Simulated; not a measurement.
Results of a calculation; reference values are marked as such.
Isoelectronic series with 19 electrons, all held in the configuration [Ar] 4s1, which need not be the ground one along the series. Code: a radial shooting solver on a logarithmic mesh with Libxc functionals. Model: Dirac Kohn-Sham, BLYP, spin-unpolarised, spherical densities, finite nucleus; Fermi nuclear charge, rms radius of each element as measured or else 0.836 A^(1/3) + 0.57 fm. Total energies (hartree) and mean radii <r> (bohr):

ion    E (hartree)   4s1/2   3p3/2
K       -602.31253   4.924   1.441
Co8+   -1369.81548   1.566  0.7195
Br16+  -2468.85051   1.001  0.4874
Tc24+  -3909.82925  0.7376  0.3690
Sb32+  -5707.70938  0.5827  0.2967
Pr40+   -7882.6167  0.4796  0.2477
Ho48+  -10461.1791  0.4056  0.2122
Re56+  -13478.8425  0.3494  0.1853
Bi64+  -16983.0742  0.3051  0.1641
Pa72+  -21038.6910  0.2688  0.1469
Es80+  -25737.0023  0.2383  0.1327
Bh88+  -31210.9445  0.2120  0.1208
Mc96+  -37661.1810  0.1888  0.1105

Cost: 13 timed runs behind this needed 0.05 to 0.06 s of wall time each (median 0.05 s), on one thread (processor not recorded).
